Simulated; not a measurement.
C$_{3}$H$_{9}$SSi, charge +1, singlet, at a GFN2-xTB geometry of the parent state (a state made from the parent by changing its charge); B3LYP/6-31G.

Here is a job for the program.
Input:
```yaml
crystal:
  periodic: [false, false, false]
  atoms:
    - {symbol: C, position_ang: [-0.65581910, 1.47443797, -1.21466416]}
    - {symbol: Si, position_ang: [-0.06314066, -0.07709093, -0.27769055]}
    - {symbol: C, position_ang: [1.51624336, -0.77988421, -1.08271036]}
    - {symbol: C, position_ang: [-1.43721760, -1.39878350, -0.23934351]}
    - {symbol: S, position_ang: [0.39453478, 0.48170308, 1.73515090]}
    - {symbol: H, position_ang: [-0.89939338, 1.23332074, -2.24460081]}
    - {symbol: H, position_ang: [-1.54195054, 1.89709658, -0.75084446]}
    - {symbol: H, position_ang: [0.11073349, 2.24341738, -1.22277179]}
    - {symbol: H, position_ang: [1.87634128, -1.65065181, -0.54318165]}
    - {symbol: H, position_ang: [1.32639151, -1.07675845, -2.10938335]}
    - {symbol: H, position_ang: [2.31359264, -0.04286782, -1.08894708]}
    - {symbol: H, position_ang: [-1.70011851, -1.71096520, -1.24515718]}
    - {symbol: H, position_ang: [-2.33442814, -1.01686300, 0.23830482]}
    - {symbol: H, position_ang: [-1.11899547, -2.27832619, 0.31214292]}
basis:
  gaussian:
    orbitals: 6-31G
hamiltonian:
  xc: b3lyp
total_charge: 1
```

It wrote (shortened):

```
Functional definition: B3LYP
949 factors; integrals over basis functions are off by at most 2.0e-4 eV
mean field evaluation 1: about -21940.3632 eV, gradient 8.6e1 eV
mean field evaluation 2: about -21902.4999 eV, gradient 1.2e2 eV
mean field evaluation 4: about -21959.3372 eV, gradient 4.9e0 eV
mean field evaluation 8: about -21959.4566 eV, gradient 7.6e-1 eV
mean field evaluation 16: about -21959.6637 eV, gradient 6.2e-4 eV
mean field evaluation 32: about -21959.6637 eV, gradient 9.8e-6 eV
mean field evaluation 64: about -21959.6637 eV, gradient 1.1e-2 eV
mean field -21959.66366649 eV, -807.0027549490 hartree, gradient 5.3e-6 eV, S^2 0.000000; 4 other end points of the search recorded, 0 dependent functions left out
reference -21959.66390160 eV, -807.0027635891 hartree; 28, 28 occupied and 43, 43 virtual orbitals, 949 factors
Total energy: -21959.66390160 eV, -807.0027635891 hartree
```
